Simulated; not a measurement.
Coulomb parameter of the 4d shell of neutral ruthenium in the model configuration [Kr] 4d5.5 5s1 5p1.5, as a second difference U = [E(n + 0.25) + E(n - 0.25) - 2 E(n)] / (0.25)^2 with all orbitals relaxed. "Bare": the charge of the atom changes with n. "Screened": the 5p shell takes up the change at fixed total charge, which measures U(4d,4d) + U(5p,5p) - 2 U(4d,5p). Method: scalar-relativistic Kohn-Sham, r2SCAN, spin-unpolarised, spherical densities, finite nucleus; meta-GGA in the generalised Kohn-Sham scheme; Fermi nuclear charge, rms radius 4.4809 fm; computed with a radial shooting solver on a logarithmic mesh with Libxc functionals. Estimate both.

Answer. U(bare) = 9.567 eV, U(screened by 5p) = 2.878 eV, against the Slater integral F0(4d,4d) = 16.126 eV with frozen orbitals. The step up makes a negative ion, whose loosely bound charge lowers the bare value.

Run times: 5 timed runs behind this took 0.07 to 0.08 s of wall time each (median 0.08 s), on one thread (processor not recorded).
